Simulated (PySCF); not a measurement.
Order these species by their calculated properties.

All species are isolated and taken at one optimised geometry, non-relativistic unless stated. Electronic properties by PySCF.

The conformers computed, where there is a choice (atom-mapped SMILES and torsion angles):
- `[CH3:1][O:2][C@@H:3]([SiH3:4])[C:5](=[C:6]=[O:7])[CH:8]=[O:9]`: C1–O2–C3–Si4 166°, O2–C3–C5–C6 128°, C3–C5–C8–O9 179°
- `[CH2:1]=[CH:2][S:3][Si@@H:4]([NH:5][CH3:6])[S:7][CH3:8]`: C1–C2–S3–Si4 175°, C2–S3–Si4–N5 52°, S3–Si4–N5–C6 -178°, S3–Si4–S7–C8 42°
- `[CH2:1]=[CH:2][Si@H:3]1[CH:4]=[CH:5][C:6]([NH:7][CH:8]=[O:9])=[CH:10]1`: C1–C2–Si3–C4 121°, C5–C6–N7–C8 -3°, C6–N7–C8–O9 0°
- `[O:1]=[CH:2][O:3][SiH2:4][CH2:5][F:6]`: O1–C2–O3–Si4 0°, C2–O3–Si4–C5 180°, O3–Si4–C5–F6 180°
- `[CH3:1][CH2:2][N:3]([CH3:4])[P-:5][n:6]1[cH:7][cH:8][cH:9][cH:10]1`: C1–C2–N3–C4 69°, C2–N3–P5–N6 -108°, N3–P5–N6–C7 -179°
- `[CH3:1][SiH:2]([CH3:3])[n:4]1[n:5][c:6]([F:7])[cH:8][c:9]1[SiH3:10]`: C1–Si2–N4–N5 81°
- `[CH3:1][O:2][SiH2:3][O:4][c:5]1[cH:6][cH:7][o:8][cH:9]1`: C1–O2–Si3–O4 180°, O2–Si3–O4–C5 178°, Si3–O4–C5–C6 172°
- `[F:1][C:2]([F:3])([F:4])[S:5][C:6]([SiH3:7])([SiH3:8])[SiH3:9]`: F1–C2–S5–C6 165°, C2–S5–C6–Si7 161°
- `[CH3:1][O:2][CH2:3][CH2:4][Si@H:5]([CH3:6])[CH:7]([CH3:8])[CH3:9]`: C1–O2–C3–C4 174°, O2–C3–C4–Si5 -43°, C3–C4–Si5–C6 -47°, C4–Si5–C7–C8 -59°
- `[CH3:1][C@H:2]1[SiH2:3][CH:4]=[C:5]1[C:6]#[C:7][C:8]([NH2:9])=[O:10]`: H–N9–C8–C7 0°, H–N9–C8–C7 180°

The conformers of `C#C[C@@H]1[SiH2]CCO[C@H]1C#N` aren't listed.

**Question.** Rank by smallest rotational constant, highest first (GFN2-xTB).
A. `N(C)[Si@H](SC=C)SC`
B. `CCN(C)[P-]N1C=CC=C1`
C. `O=CO[SiH2]CF`
D. `CO[C@@H]([SiH3])C(=C=O)C=O`
E. `C=C[Si@H]1C=CC(NC=O)=C1`

**Answer.** C (1.138 GHz), D (0.902 GHz), B (0.605 GHz), A (0.549 GHz), E (0.494 GHz).

**Question.** Give the two extremes of that set in cm⁻¹.

**Answer.** `C=C[Si@H]1C=CC(NC=O)=C1`: 0.0165 cm⁻¹; `O=CO[SiH2]CF`: 0.0379 cm⁻¹.

**Question.** Rank by dipole moment, highest first (PBE0/pcSseg-1 at GFN2-xTB geometries).
A. `C[SiH](C)N1N=C(F)C=C1[SiH3]`
B. `C=C[Si@H]1C=CC(NC=O)=C1`
C. `C(C(=C=O)[C@H]([SiH3])OC)=O`
D. `C=CS[Si@@H](NC)SC`
E. `CO[SiH2]Oc1ccoc1`
F. `FC(F)(F)SC([SiH3])([SiH3])[SiH3]`

**Answer.** C (3.63 D), B (3.34 D), A (2.92 D), F (1.95 D), E (1.67 D), D (1.12 D).

**Question.** Give the two extremes of that set in atomic units.

**Answer.** `C=CS[Si@@H](NC)SC`: 0.44 au; `CO[C@@H]([SiH3])C(=C=O)C=O`: 1.43 au.

**Question.** Rank by HOMO–LUMO gap, highest first (PBE0/pcSseg-1 at GFN2-xTB geometries).
A. `COCC[Si@H](C)C(C)C`
B. `C#C[C@@H]1[SiH2]CCO[C@H]1C#N`
C. `C(#CC1=C[SiH2][C@@H]1C)C(=O)N`
D. `CO[SiH2]Oc1ccoc1`
E. `C=CS[Si@@H](NC)SC`
F. `CO[C@@H]([SiH3])C(=C=O)C=O`
G. `C[SiH](C)n1nc(F)cc1[SiH3]`
H. `C=C[Si@H]1C=CC(NC=O)=C1`

**Answer.** A (8.66 eV), B (7.70 eV), G (6.91 eV), D (6.76 eV), E (6.42 eV), F (5.74 eV), C (5.44 eV), H (4.83 eV).

**Question.** Rank by HOMO energy, lowest first (PBE0/pcSseg-1 at GFN2-xTB geometries).
A. `C#C[C@@H]1[SiH2]CCO[C@H]1C#N`
B. `CO[SiH2]OC1=COC=C1`
C. `C=CS[Si@@H](NC)SC`
D. `CC([Si@H](CCOC)C)C`
E. `C[SiH](C)n1nc(F)cc1[SiH3]`

**Answer.** A (-7.74 eV), D (-7.45 eV), E (-7.31 eV), C (-6.54 eV), B (-6.41 eV).

Time and hardware: 11 timed runs behind this (inputs of 11 to 27 atoms) took 34 s to 1.9 min of wall time each (median 54 s), on one thread of various Arm Neoverse and Intel Xeon processors (where recorded). Some hosts were shared with other jobs.
